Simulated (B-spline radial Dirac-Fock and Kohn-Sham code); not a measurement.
**X-ray lines that fill the 2p3/2 vacancy in Rf²⁺**

System: the Rf²⁺ ion in the configuration [Rn] 5f14 7s2 (predicted ground configuration).

The run's input, task.json:

```json
{"items": [{
  "Z": 104,
  "q": 2,
  "cfg": [[1, 0, 2], [2, 0, 2], [2, 1, 6], [3, 0, 2], [3, 1, 6], [3, 2, 10], [4, 0, 2], [4, 1, 6], [4, 2, 10], [4, 3, 14], [5, 0, 2], [5, 1, 6], [5, 2, 10], [5, 3, 14], [6, 0, 2], [6, 1, 6], [7, 0, 2]],
  "A": 267,
  "rrms": 5.9532,
  "do": ["binding", "quiet", "decay"],
  "holes": ["K", "L1", "L2", "L3", "M1", "M2", "M3", "M4", "M5", "N1", "N2", "N3", "N4", "N5", "N6", "N7"]
}]}
```

Run with: `python xray_run.py task.json out`

Model: one-electron (LDA, Dirac) transition rates at Dirac-Fock energies. Program: a B-spline atomic structure program.

| line | multipole | energy (eV) | rate (s⁻¹) | share (%) |
| --- | --- | --- | --- | --- |
| Lℓ | E1 | 14679.4 | 5.18e+14 | 5.39 |
| L3-M2 | E2 | 15140.3 | 6.98e+12 | 0.0727 |
| L3-M3 | E2 | 16840.4 | 6.56e+12 | 0.0682 |
| Lα2 | E1 | 17543.1 | 7.15e+14 | 7.43 |
| Lα1 | E1 | 17855.7 | 6.26e+15 | 65.1 |
| Lβ6 | E1 | 20602.1 | 1.35e+14 | 1.40 |
| Lβ15 | E1 | 21629.3 | 1.50e+14 | 1.56 |
| Lβ2 | E1 | 21711.3 | 1.40e+15 | 14.6 |
| L3-N6 | E2 | 22156.3 | 3.02e+12 | 0.0315 |
| L3-N7 | E2 | 22178.9 | 1.64e+13 | 0.171 |
| Lβ7 | E1 | 22325.1 | 3.80e+13 | 0.395 |
| L3-O4 | E1 | 22679.3 | 3.33e+13 | 0.346 |
| Lβ5 | E1 | 22697.8 | 3.11e+14 | 3.23 |
| L3-P1 | E1 | 22790.1 | 7.97e+12 | 0.0829 |
| L3-O7 | E2 | 22856.3 | 2.68e+12 | 0.0279 |

The listed lines hold 99.9 % of the radiative rate. The radiative width is 6.33 eV in the length form and 6.42 eV in the velocity form; the two differ because the transition energies are not eigenvalue differences of the potential that gave the orbitals.

Values without a named source are computed, but for edge energies of neutral atoms, which are taken from tables.
